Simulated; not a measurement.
A nudged elastic band was laid between two geometries of C₂H₁₁NSi₂ (16 atoms, charge 0, multiplicity 1).

Level of theory: RKS PBE-D4/6-31G*.

```yaml
movable_images: 7
climbing_image: yes
spring: 5.0 eV/Å²
optimiser: quadratic models (default)
start_path: through a guess of the saddle point
force_threshold: 0.05 eV/Å
iteration_limit: 60
end_points: relaxed
```

First end point:

```xyz
16
Properties=species:S:1:pos:R:3
C -0.586 -2.247 -0.336
Si 0.799 -0.961 -0.221
C 0.105 0.810 -0.379
N 1.234 1.759 -0.492
Si -0.879 1.247 1.189
H -1.301 -2.138 0.497
H -1.145 -2.141 -1.281
H -0.176 -3.270 -0.298
H 1.553 -1.105 1.070
H 1.784 -1.159 -1.346
H -0.610 0.807 -1.238
H 0.881 2.712 -0.642
H 1.803 1.532 -1.318
H -0.086 0.972 2.431
H -1.243 2.708 1.168
H -2.157 0.453 1.239
```

Last end point:

```xyz
16
Properties=species:S:1:pos:R:3
C -0.577 -2.286 -0.301
Si 0.729 -0.915 -0.348
C 0.046 0.869 -0.409
N 1.119 1.897 -0.550
Si -1.008 1.346 1.101
H -1.199 -2.211 0.607
H -1.244 -2.226 -1.177
H -0.100 -3.281 -0.307
H 1.626 -1.001 0.860
H 1.621 -1.085 -1.552
H -0.627 0.962 -1.284
H 1.789 1.787 0.222
H 1.659 1.715 -1.407
H -0.110 1.477 2.299
H -1.719 2.650 0.894
H -2.026 0.279 1.396
```

Q: What changes between the two ends?

A: No bond is made or broken. The height of N4 over the plane of its neighbours goes from -0.39 to 0.41 Å.

Q: What energy profile does the band end with?

A: It converged. The highest image is number 4 of 0 to 8, 0.211 eV above the first end and 0.250 eV above the last; the last end lies 0.039 eV below the first. A vibrational analysis at the climbing image gives one clearly imaginary mode, 634i cm⁻¹: a first-order saddle point.

```
image  path coordinate (Å)  energy (eV)  height of N4 over the plane of its neighbours (Å)
    0                 0.00        0.000                                              -0.39
    1                 0.16        0.005                                              -0.38
    2                 0.32        0.050                                              -0.29
    3                 0.48        0.154                                              -0.14
    4                 0.64        0.211                                               0.04
    5                 1.15        0.095                                               0.37
    6                 1.65        0.038                                               0.40
    7                 2.16       -0.020                                               0.41
    8                 2.67       -0.039                                               0.41
```

Q: What is the geometry of the highest image?

A: 
```xyz
16
Properties=species:S:1:pos:R:3
C -0.579 -2.272 -0.347
Si 0.764 -0.943 -0.243
C 0.032 0.808 -0.446
N 1.081 1.765 -0.711
Si -0.876 1.260 1.165
H -1.308 -2.168 0.475
H -1.128 -2.197 -1.301
H -0.140 -3.282 -0.286
H 1.518 -1.037 1.054
H 1.772 -1.132 -1.350
H -0.739 0.739 -1.255
H 0.997 2.733 -0.427
H 1.971 1.474 -1.098
H -0.007 1.032 2.366
H -1.233 2.723 1.134
H -2.149 0.473 1.316
```

Q: What are the harmonic wavenumbers there?

A: 634i, 56, 115, 132, 164, 169, 213, 254, 302, 463, 511, 565, 614, 665, 724, 762, 771, 864, 871, 898, 906, 919, 929, 1039, 1129, 1150, 1262, 1277, 1446, 1447, 1619, 2133, 2152, 2164, 2167, 2189, 2808, 2992, 3076, 3079, 3546, 3658 cm⁻¹.

Time of the run: 3.6 min on 2 threads of Intel(R) Xeon(R) Platinum 8375C CPU @ 2.90GHz (Ice Lake), on a shared host, peak memory 0.19 GiB.
